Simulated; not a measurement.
Values are calculated unless marked as measured or tabulated.
Am XCII, configuration [He] 2s2.

Code: a radial shooting solver on a logarithmic mesh with Libxc functionals. Model: non-relativistic Kohn-Sham, LDA (Slater exchange, Perdew-Wang correlation), spin-unpolarised, spherical densities, point nucleus; relativity is left out, which matters for an element this heavy.

Energy parts (hartree):
| part | energy |
|---|---|
| total | -11123.8741 |
| kinetic | 11123.3941 |
| electron-nucleus | -22403.7849 |
| Hartree | 224.7809 |
| exchange-correlation | -68.2642 |

Orbitals (lengths in bohr, moments of r in powers of bohr; <r^-3> diverges for s and p1/2; r(max) is where P^2 peaks):
| orbital | occ. | eigenvalue (hartree) | r(max) | <r^2> | <r^-3> |
|---|---|---|---|---|---|
| 1s | 2 | -4390.053 | 0.01056 | 0.0003364 | - |
| 2s | 2 | -1070.791 | 0.05587 | 0.004807 | - |

The highest occupied level is 2s at -29138 eV. For comparison, the ionisation energy in NIST's Atomic Spectra Database is 35100 eV (theoretical). In exact Kohn-Sham theory the highest level is minus the ionisation energy; the functional's error, spin-orbit coupling or QED terms that a run lacks, the filling of open shells and the uncertainty of a tabulated value can all part the two. The electron density at the nucleus is 6.067e+05 e/bohr^3. The density falls to 0.001 e/bohr^3 at r = 0.24 bohr. Summed over all electrons, <r^2> = 0.01029 bohr^2, which gives a Langevin (diamagnetic) susceptibility term of -0.00815 x 10^-6 cm^3/mol. Virial ratio -V/T = 2.00004.

Cost: the run behind this took 0.02 s (wall time) on one thread (processor not recorded).
